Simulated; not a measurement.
Several starts with the same atoms were relaxed. Si(OH)4. Multiplicity 1 throughout.

Level of theory: PBE0/def2-TZVP, restricted as run.

```csv
,start,first stationary point,final structure,point group,ΔE (kcal/mol)
A,trigonal monopyramidal,"saddle of order 2 (Cs; tetrahedral; against the end: another conformation, H–O–Si–O torsions 0/27/60/95° against 36/81/82°)","same bonds, tetrahedral",S4,0.0
B,seesaw,minimum,"same bonds, tetrahedral",S4,0.0
C,tetrahedral,"saddle of order 2 (Cs; tetrahedral; against the end: another conformation, H–O–Si–O torsions 0/29/60/93° against 37/81°)","same bonds, tetrahedral",S4,0.0
D,square planar,first-order saddle (D2h; square planar; against the end: O–Si 1.67 against 1.63 Å; sorted bond angles differing by up to 67°),"same bonds, four-coordinate with largest angles of 113° and 113°; against B: another conformation, H–O–Si–O torsions 58° against 37/81°",D2d,2.0
E,square pyramidal with the centre at the apex,minimum,"same bonds, tetrahedral",S4,0.0
```

A symmetric start tends to keep its symmetry and may stop on a saddle point; such points were followed down their imaginary modes. ΔE is the electronic energy of the final structure above the lowest one found. Bonds are judged by distance (1.2 times the sum of covalent radii, 1.32 for bridging hydrogen, 1.5 where pieces are held stiffly; atoms across a flat four-ring of two O, N, S or halogen bridges, and doubly bridged s-block atoms, are not joined). An optimiser finds the nearest stationary point, so a lower structure may exist.
